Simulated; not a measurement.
An input meant for Cu2H (charge 0, doublet).

```yaml
crystal:
  periodic: [true, true, true]
  atoms:
    - {symbol: Cu, position_ang: [-1.242856, -0.110707, 0.125795]}
    - {symbol: Cu, position_ang: [1.054511, -0.367365, -0.570795]}
    - {symbol: H, position_ang: [0.188335, 0.478071, 0.445000]}
basis:
  gaussian: {orbitals: STO-3G}
magnetization: {spin_polarized: true, initial_magnetization: 1}
hamiltonian: {xc: {name: B2PLYP}}
accuracy: high
scf: {omitted_lower_state_checks: [starts]}
output: {forces: true}
```

```sh
$ dft run in.yaml --threads 4 --pin off --events-out ev --progress --plain --max-ram 3916MiB
```

Shortened log:

```
Error: YAML parse error: error: line 2 column 3: crystal: missing field `lattice` (a structure is typed as `lattice` and `atoms`, a molecule's as `atoms` in Å alone, or read from a run's directory, `checkpoint`)
 --> <input>:2:3
1 | crystal:
2 |   periodic: [true, true, true]
3 |   atoms:
4 |     - {symbol: Cu, position_ang: [-1.242856, -0.110707, 0.125795]}
```

In this input the species is marked periodic without a cell. The input was rejected before any iteration.

Cost: the calculation behind this (3 atoms in its input) lasted 0.05 s of wall time on 4 threads of Arm Neoverse N1. The host was shared, and the program was a development build.
